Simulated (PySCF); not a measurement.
**Radial density of Po⁶⁹⁺ (polonium, charge +69)**

UHF, [Ne] 3s2 3p3, high-spin 4S determinant. All numbers are calculated (PySCF 2.14, the spin-free X2C one-electron Hamiltonian (Gaussian nucleus), in an uncontracted even-tempered set (17 s from 22 bohr⁻², ratio 2.5; 12 p from 29 bohr⁻², ratio 2.5; 4 d from 110 bohr⁻², ratio 2.7; 4 f from 160 bohr⁻², ratio 2.7)).

```tsv
r (bohr)	4πr²ρ (e/bohr)	4πr²(ρα − ρβ)
0.0193	98.12	5.5176
0.0325	122.0	9.5324
0.0546	131.9	3.3046
0.0918	52.82	5.5555
0.154	42.35	23.5784
0.260	6.366	3.9332
0.437	0.03066	0.0161
```

Densities and radii are taken from the X2C orbitals without a picture-change correction, which distorts them close to the nucleus.

Spin-orbit coupling, which splits the p, d and f shells strongly at this Z, is absent. Spin-orbit coupling is strong in this species (close to jj coupling), so the high-spin LS determinant is a model state, not a physical level.
